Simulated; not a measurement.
Cost and result for the atomization energy of C$_{2}$H$_{4}$FNSi, SMILES `FC1=C([SiH3])N1` (9 atoms, 9 bonds).

Z-matrix (Å, degrees):
```
Si
C 1 1.821
H 1 1.484 2 107.6
H 1 1.484 2 109.9 3 -120.5
H 1 1.484 2 109.7 3 119.6
C 2 1.279 1 167.5 3 45.1
N 2 1.683 1 134.1 3 167.7
F 6 1.296 2 148.1 1 -46.0
H 7 1.024 2 108.0 1 92.6
```

The species carries charge 0 and has multiplicity 1. The geometry is a stationary point of PBE0-D4/def2-TZVP. Program: an electronic-structure code. All runs use 2 threads of an Arm Neoverse V1 on a shared host. Times are those of one run each, without the atoms' runs, and a repeat can differ threefold. Electronic energies, without spin–orbit coupling; frozen cores. CCSD(T)/CBS adds CCSD(T) − MP2 in def2-TZVPP to the MP2 limit, and its time is that of the two runs behind it. T1 = 0.014. HSE06 is the plane-wave form, built on full-range PBE exchange.

CCSD(T)/CBS is a level of theory with its own doubt, some kJ/mol a heavy atom from the limit and from the frozen cores, so smaller differences don't rank the functionals.

| level | functions | wall time | atomization (kJ/mol) | difference from CCSD(T)/CBS | per bond |
| --- | --- | --- | --- | --- | --- |
| LDA (SPW92)/def2-TZVPP | 222 | 1.6 s | 3770.1 | 597.5 | 66.4 |
| BLYP-D4/def2-TZVPP | 222 | 2.8 s | 3221.2 | 48.6 | 5.4 |
| PBE-D4/def2-TZVPP (with forces) | 222 | 3.5 s | 3315.1 | 142.5 | 15.8 |
| PBE0-D4/def2-TZVPP | 222 | 3.7 s | 3202.6 | 30.0 | 3.3 |
| HSE06-D4/def2-TZVPP | 222 | 4 s | 3206.4 | 33.8 | 3.8 |
| BHLYP-D4/def2-TZVPP | 222 | 4.1 s | 3033.6 | -139.0 | -15.4 |
| CCSD(T)/def2-SVP | 94 | 6 s | 2965.6 | -207.0 | -23.0 |
| r2SCANh-D4/def2-TZVPP | 222 | 6.5 s | 3158.3 | -14.3 | -1.6 |
| r2SCAN-D4/def2-TZVPP (with forces) | 222 | 7 s | 3194.9 | 22.3 | 2.5 |
| B2PLYP/def2-TZVPP | 222 | 8 s | 3149.6 | -23.0 | -2.5 |
| MP2/def2-QZVPP | 418 | 28 s | 3217.0 | 44.4 | 4.9 |
| CCSD(T)/def2-TZVPP | 222 | 2.6 min | 3068.9 | -103.7 | -11.5 |
| CCSD(T)/CBS(def2) | – | 3 min | 3172.6 | 0.0 | 0.0 |

From PBE to PBE0 (25 % exact exchange), in def2-TZVPP and without D4, the atomization energy moves by −109.9 kJ/mol: exact exchange takes away binding that semilocal exchange gives to molecules. In def2-TZVPP, CCSD(T) changes the Hartree–Fock value by +980.2 kJ/mol (the triples alone add +75.2 kJ/mol) and MP2 changes it by +1066.3 kJ/mol; breaking electron pairs costs correlation energy, which Hartree–Fock lacks. The D4 term adds +26.6 kJ/mol with B3LYP and +13.9 kJ/mol with PBE0; it sums over pairs of atoms, weighted by their polarisabilities, and B3LYP, whose exchange is more repulsive, gets the larger term.

B3LYP here is the variant with VWN-RPA as its local correlation; programs differ in this.
